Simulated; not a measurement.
The gradient vanishes at this geometry of C2H8Ge2 (drawn as C=[CH][GeH2][GeH3]) (point group Cs).

```xyz
12

C     -1.2631    -1.6247    -0.2741
C      0.0417    -1.6558    -0.0248
Ge     1.1818    -0.0834     0.2243
Ge    -0.0509     2.0193     0.0221
H     -1.8426    -2.5339    -0.4028
H     -1.8193    -0.6970    -0.3627
H      0.5333    -2.6233     0.0505
H      1.8495    -0.1623     1.6158
H      2.3219    -0.1191    -0.8184
H     -0.6950     2.1580    -1.3708
H      0.9110     3.2047     0.2279
H     -1.1677     2.1165     1.0794
```
Charge 0, spin multiplicity 1.

Q: A frequency calculation with B3LYP (VWN5)/def2-TZVP, restricted follows. What does it show?

A: Minimum. Harmonic wavenumbers (cm⁻¹): 53, 80, 87, 254, 302, 326, 424, 463, 547, 569, 698, 703 (the lowest ones). Another start of this set ends 0.55 kcal/mol lower at this level (same bonds; that end against this one: another conformation, C–C–Ge–Ge torsions 114° against 0°; C1).
